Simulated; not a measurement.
Values are calculated unless marked as measured or tabulated.
Isoelectronic series with 91 electrons, each ion in its NIST ground configuration. Code: a radial shooting solver on a logarithmic mesh with Libxc functionals. Model: scalar-relativistic Kohn-Sham, PBE, spin-unpolarised, spherical densities, finite nucleus; Fermi nuclear charge, rms radius of each element as measured or else 0.836 A^(1/3) + 0.57 fm. Total energies (hartree) and orbital eigenvalues (hartree):

Pa: configuration [Rn] 5f2 6d1 7s2; E (hartree) -27190.5879; 5f -0.08680; 6p -0.82357
Cm5+: configuration [Rn] 5f5; E (hartree) -31194.4044; 5f -2.31050; 6p -2.85680
Md10+: configuration [Rn] 5f5; E (hartree) -35580.2761; 5f -6.51902; 6p -6.34759
Sg15+: configuration [Rn] 5f5; E (hartree) -40378.8858; 5f -11.97524; 6p -10.75929

5f drops below 6p between Cm5+ and Md10+.

Time and hardware: 4 timed runs behind this took 0.19 to 0.22 s of wall time each, on one thread (processor not recorded).
